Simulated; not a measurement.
# Nudged elastic band run: CH₄NNaSi

The input (input.yaml):

```yaml
crystal:
  periodic: [false, false, false]
  atoms:
    - { symbol: "N", position_ang: [-0.360374, 1.092766, -0.136619] }
    - { symbol: C, position_ang: [0.488671, -0.113885, -0.117717] }
    - { symbol: Si, position_ang: [-0.147797, -1.689862, 0.407865] }
    - { symbol: Na, position_ang: [-2.247505, -0.055993, 0.706011] }
    - { symbol: H, position_ang: [0.075541, 1.841956, 0.424985] }
    - { symbol: H, position_ang: [-0.39162, 1.490932, -1.089207] }
    - { symbol: H, position_ang: [1.533227, 0.061982, -0.455249] }
    - { symbol: H, position_ang: [1.049857, -2.627897, 0.25993] }
basis:
  gaussian: { orbitals: def2-SVP }
hamiltonian:
  xc: pbe
  dispersion: d4
neb:
  order_check: false
  images: 5
  f_tol: 0.03
  max_iterations: 57
  initial_path: idpp
  final_atoms:
    - { symbol: "N", position_ang: [0.44610677, 1.15323796, 0.11739888] }
    - { symbol: C, position_ang: [-0.04038426, 0.03998172, -0.53676264] }
    - { symbol: Si, position_ang: [0.11928984, -1.74477917, -0.11048207] }
    - { symbol: Na, position_ang: [-2.53976432, -1.23065882, 0.22589093] }
    - { symbol: H, position_ang: [0.73026489, 1.97855164, -0.41770952] }
    - { symbol: H, position_ang: [1.00705322, 0.97427795, 0.95507705] }
    - { symbol: H, position_ang: [-0.458807, 0.3091016, -1.53160748] }
    - { symbol: H, position_ang: [0.73624086, -1.47971389, 1.29819385] }
```

Command:

```bash
$ dft run input.yaml --threads 1 --pin off --max-ram 2048MiB --backend cpu --events-out ev --progress --plain --runs-dir out
```

Output, in part (warnings, iteration lines):

```
NEB end point (image 0): max|allowed force component| = 1.919e-2 eV/Å (the criterion of neb.relax_end_points is 1.000e-2)
NEB end point (image 6): max|allowed force component| = 9.834e-3 eV/Å (the criterion of neb.relax_end_points is 1.000e-2)
NEB iter   1: max|band force component| = 2.494e0 eV/Å  barrier→ = 2.5859 eV  barrier← = 2.4645 eV  Δτ_max = 0.2000 Å  (409 SCF iters)
NEB iter   2: max|band force component| = 1.096e0 eV/Å  barrier→ = 2.1716 eV  barrier← = 2.0502 eV  Δτ_max = 0.1979 Å  (212 SCF iters)
NEB iter   3: max|band force component| = 6.280e-1 eV/Å  barrier→ = 1.8701 eV  barrier← = 1.7487 eV  Δτ_max = 0.2000 Å  (158 SCF iters)
NEB iter   4: max|band force component| = 1.504e0 eV/Å  barrier→ = 1.8634 eV  barrier← = 1.7420 eV  Δτ_max = 0.1000 Å  (163 SCF iters)
NEB iter   5: max|band force component| = 1.282e0 eV/Å  barrier→ = 1.8903 eV  barrier← = 1.7689 eV  Δτ_max = 0.1007 Å  (153 SCF iters)
NEB iter   6: max|band force component| = 6.221e-1 eV/Å  barrier→ = 1.9146 eV  barrier← = 1.7933 eV  Δτ_max = 0.2000 Å  (153 SCF iters)
NEB iter   7: max|band force component| = 1.011e0 eV/Å  barrier→ = 2.0669 eV  barrier← = 1.9455 eV  Δτ_max = 0.1001 Å  (167 SCF iters)
NEB iter   8: max|band force component| = 9.744e-1 eV/Å  barrier→ = 2.1518 eV  barrier← = 2.0304 eV  Δτ_max = 0.1018 Å  (157 SCF iters)
NEB iter   9: max|band force component| = 5.201e-1 eV/Å  barrier→ = 2.1089 eV  barrier← = 1.9875 eV  Δτ_max = 0.1019 Å  (163 SCF iters)
NEB iter  10: max|band force component| = 5.663e-1 eV/Å  barrier→ = 2.0452 eV  barrier← = 1.9238 eV  Δτ_max = 0.1017 Å  (154 SCF iters)
NEB iter  11: max|band force component| = 6.283e-1 eV/Å  barrier→ = 2.0774 eV  barrier← = 1.9561 eV  Δτ_max = 0.1005 Å  (153 SCF iters)
NEB iter  12: max|band force component| = 6.778e-1 eV/Å  barrier→ = 2.0817 eV  barrier← = 1.9603 eV  Δτ_max = 0.1004 Å  (154 SCF iters)
NEB iter  13: max|band force component| = 7.197e-1 eV/Å  barrier→ = 2.0697 eV  barrier← = 1.9484 eV  Δτ_max = 0.1006 Å  (157 SCF iters)
NEB iter  14: max|band force component| = 6.449e-1 eV/Å  barrier→ = 2.0157 eV  barrier← = 1.8943 eV  Δτ_max = 0.1004 Å  (154 SCF iters)
NEB iter  15: max|band force component| = 5.117e-1 eV/Å  barrier→ = 1.9534 eV  barrier← = 1.8321 eV  CI = image 2  Δτ_max = 0.0995 Å  (155 SCF iters)
NEB iter  16: max|band force component| = 5.202e-1 eV/Å  barrier→ = 1.9643 eV  barrier← = 1.8429 eV  CI = image 2  Δτ_max = 0.1020 Å  (153 SCF iters)
NEB iter  17: max|band force component| = 6.529e-1 eV/Å  barrier→ = 2.0852 eV  barrier← = 1.9639 eV  CI = image 2  Δτ_max = 0.0503 Å  (155 SCF iters)
NEB iter  18: max|band force component| = 7.903e-1 eV/Å  barrier→ = 2.0704 eV  barrier← = 1.9490 eV  CI = image 2  Δτ_max = 0.1000 Å  (154 SCF iters)
NEB iter  19: max|band force component| = 8.681e-1 eV/Å  barrier→ = 2.1016 eV  barrier← = 1.9802 eV  CI = image 2  Δτ_max = 0.1978 Å  (155 SCF iters)
NEB iter  20: max|band force component| = 1.044e0 eV/Å  barrier→ = 2.1397 eV  barrier← = 2.0183 eV  CI = image 2  Δτ_max = 0.1962 Å  (165 SCF iters)
NEB iter  21: max|band force component| = 1.083e0 eV/Å  barrier→ = 2.1857 eV  barrier← = 2.0643 eV  CI = image 2  Δτ_max = 0.1981 Å  (165 SCF iters)
NEB iter  22: max|band force component| = 1.119e0 eV/Å  barrier→ = 2.2368 eV  barrier← = 2.1154 eV  CI = image 2  Δτ_max = 0.1988 Å  (164 SCF iters)
NEB iter  23: max|band force component| = 1.116e0 eV/Å  barrier→ = 2.2727 eV  barrier← = 2.1513 eV  CI = image 2  Δτ_max = 0.1998 Å  (165 SCF iters)
NEB iter  24: max|band force component| = 1.002e0 eV/Å  barrier→ = 2.3033 eV  barrier← = 2.1819 eV  CI = image 2  Δτ_max = 0.2000 Å  (157 SCF iters)
NEB iter  25: max|band force component| = 9.130e-1 eV/Å  barrier→ = 2.3710 eV  barrier← = 2.2496 eV  CI = image 2  Δτ_max = 0.2000 Å  (159 SCF iters)
NEB iter  26: max|band force component| = 9.711e-1 eV/Å  barrier→ = 2.4704 eV  barrier← = 2.3490 eV  CI = image 2  Δτ_max = 0.2000 Å  (154 SCF iters)
NEB iter  27: max|band force component| = 1.054e0 eV/Å  barrier→ = 2.6447 eV  barrier← = 2.5233 eV  CI = image 2  Δτ_max = 0.2000 Å  (158 SCF iters)
NEB iter  28: max|band force component| = 1.525e0 eV/Å  barrier→ = 3.1562 eV  barrier← = 3.0348 eV  CI = image 2  Δτ_max = 0.2000 Å  (163 SCF iters)
NEB iter  29: max|band force component| = 1.417e0 eV/Å  barrier→ = 3.1820 eV  barrier← = 3.0606 eV  CI = image 2  Δτ_max = 0.2000 Å  (162 SCF iters)
NEB iter  30: max|band force component| = 2.003e0 eV/Å  barrier→ = 2.8347 eV  barrier← = 2.7133 eV  CI = image 2  Δτ_max = 0.1005 Å  (159 SCF iters)
NEB iter  31: max|band force component| = 2.389e0 eV/Å  barrier→ = 2.6731 eV  barrier← = 2.5517 eV  CI = image 2  Δτ_max = 0.1953 Å  (163 SCF iters)
NEB iter  32: max|band force component| = 2.781e0 eV/Å  barrier→ = 2.1643 eV  barrier← = 2.0430 eV  CI = image 2  Δτ_max = 0.1955 Å  (162 SCF iters)
NEB iter  33: max|band force component| = 2.648e0 eV/Å  barrier→ = 1.8043 eV  barrier← = 1.6829 eV  CI = image 2  Δτ_max = 0.2000 Å  (155 SCF iters)
NEB iter  34: max|band force component| = 1.930e0 eV/Å  barrier→ = 1.4456 eV  barrier← = 1.3242 eV  CI = image 2  Δτ_max = 0.1900 Å  (165 SCF iters)
NEB iter  35: max|band force component| = 1.586e0 eV/Å  barrier→ = 1.3676 eV  barrier← = 1.2462 eV  CI = image 2  Δτ_max = 0.2000 Å  (153 SCF iters)
NEB iter  36: max|band force component| = 1.384e0 eV/Å  barrier→ = 1.3830 eV  barrier← = 1.2616 eV  CI = image 2  Δτ_max = 0.2000 Å  (157 SCF iters)
NEB iter  37: max|band force component| = 1.195e0 eV/Å  barrier→ = 1.3662 eV  barrier← = 1.2448 eV  CI = image 2  Δτ_max = 0.2000 Å  (152 SCF iters)
NEB iter  38: max|band force component| = 1.058e0 eV/Å  barrier→ = 1.3755 eV  barrier← = 1.2541 eV  CI = image 1  Δτ_max = 0.2000 Å  (157 SCF iters)
NEB iter  39: max|band force component| = 1.289e0 eV/Å  barrier→ = 1.3764 eV  barrier← = 1.2550 eV  CI = image 1  Δτ_max = 0.1999 Å  (164 SCF iters)
NEB iter  40: max|band force component| = 1.619e0 eV/Å  barrier→ = 1.6559 eV  barrier← = 1.5346 eV  CI = image 1  Δτ_max = 0.2000 Å  (170 SCF iters)
NEB iter  41: max|band force component| = 1.777e0 eV/Å  barrier→ = 1.8445 eV  barrier← = 1.7231 eV  CI = image 1  Δτ_max = 0.2000 Å  (164 SCF iters)
NEB iter  42: max|band force component| = 1.700e0 eV/Å  barrier→ = 1.8207 eV  barrier← = 1.6993 eV  CI = image 1  Δτ_max = 0.1014 Å  (178 SCF iters)
NEB iter  43: max|band force component| = 1.525e0 eV/Å  barrier→ = 1.6589 eV  barrier← = 1.5375 eV  CI = image 1  Δτ_max = 0.0995 Å  (164 SCF iters)
NEB iter  44: max|band force component| = 1.396e0 eV/Å  barrier→ = 1.5715 eV  barrier← = 1.4502 eV  CI = image 1  Δτ_max = 0.1003 Å  (161 SCF iters)
NEB iter  45: max|band force component| = 1.255e0 eV/Å  barrier→ = 1.4896 eV  barrier← = 1.3682 eV  CI = image 1  Δτ_max = 0.2000 Å  (160 SCF iters)
NEB iter  46: max|band force component| = 9.776e-1 eV/Å  barrier→ = 1.3538 eV  barrier← = 1.2325 eV  CI = image 1  Δτ_max = 0.2000 Å  (153 SCF iters)
NEB iter  47: max|band force component| = 8.645e-1 eV/Å  barrier→ = 1.2754 eV  barrier← = 1.1540 eV  CI = image 1  Δτ_max = 0.2000 Å  (156 SCF iters)
NEB iter  48: max|band force component| = 1.260e0 eV/Å  barrier→ = 1.2846 eV  barrier← = 1.1632 eV  CI = image 1  Δτ_max = 0.1017 Å  (163 SCF iters)
NEB iter  49: max|band force component| = 8.386e-1 eV/Å  barrier→ = 1.2254 eV  barrier← = 1.1040 eV  CI = image 1  Δτ_max = 0.2000 Å  (156 SCF iters)
NEB iter  50: max|band force component| = 3.193e-1 eV/Å  barrier→ = 1.1790 eV  barrier← = 1.0576 eV  CI = image 1  Δτ_max = 0.2000 Å  (153 SCF iters)
NEB iter  51: max|band force component| = 5.118e-1 eV/Å  barrier→ = 1.1843 eV  barrier← = 1.0629 eV  CI = image 1  Δτ_max = 0.0609 Å  (158 SCF iters)
NEB iter  52: max|band force component| = 1.938e-1 eV/Å  barrier→ = 1.1745 eV  barrier← = 1.0531 eV  CI = image 1  Δτ_max = 0.1002 Å  (158 SCF iters)
NEB iter  53: max|band force component| = 1.132e-1 eV/Å  barrier→ = 1.1725 eV  barrier← = 1.0511 eV  CI = image 1  Δτ_max = 0.1004 Å  (153 SCF iters)
NEB iter  54: max|band force component| = 1.465e-1 eV/Å  barrier→ = 1.1722 eV  barrier← = 1.0508 eV  CI = image 1  Δτ_max = 0.0469 Å  (155 SCF iters)
NEB iter  55: max|band force component| = 1.343e-1 eV/Å  barrier→ = 1.1722 eV  barrier← = 1.0508 eV  CI = image 1  Δτ_max = 0.0380 Å  (161 SCF iters)
NEB iter  56: max|band force component| = 8.499e-2 eV/Å  barrier→ = 1.1720 eV  barrier← = 1.0506 eV  CI = image 1  Δτ_max = 0.1015 Å  (160 SCF iters)
NEB iter  57: max|band force component| = 2.152e-1 eV/Å  barrier→ = 1.1719 eV  barrier← = 1.0506 eV  CI = image 1  Δτ_max = 0.0501 Å  (158 SCF iters)
Error: NEB band did not converge after 57 iterations: max|band force component| = 2.15e-1 eV/Å (threshold 3.0e-2); raise `neb.max_iterations` in a new run, which can start from the last band evaluated (`neb.initial_path`, with `crystal.atoms` and `neb.final_atoms` set to its first and last images), …
```

The run ended unconverged. The band didn't meet its force threshold, so its energies are provisional: the largest band force was still 0.22 eV/Å, and over the last iterations the top stayed at 1.17 eV. Neighbouring images lie up to 2.7 Å apart, so the band is torn or far too coarse. The orbitals stay closed-shell, which can raise the energy where a bond breaks towards radicals; this wasn't checked here.

Final band (atoms are numbered from 1 in the order of the input):

| image | path coordinate (Å) | energy (kcal/mol) | N1–Na4 (Å) | dihedral H7–C2–Si3–H8 (°) |
| --- | --- | --- | --- | --- |
| 0 | 0.00 | 0.0 | 2.36 | 0 |
| 1 | 2.74 | 27.0 | 3.80 | 104 |
| 2 | 4.43 | 7.1 | 3.07 | 170 |
| 3 | 6.13 | 5.9 | 2.34 | 177 |
| 4 | 7.82 | 9.4 | 3.03 | 173 |
| 5 | 9.49 | 5.3 | 2.33 | -178 |
| 6 | 11.14 | 2.8 | 3.82 | 179 |

The run took 11 min on 1 thread of Intel(R) Xeon(R) Platinum 8375C CPU @ 2.90GHz (Ice Lake), on a shared host, peak memory 0.17 GiB.
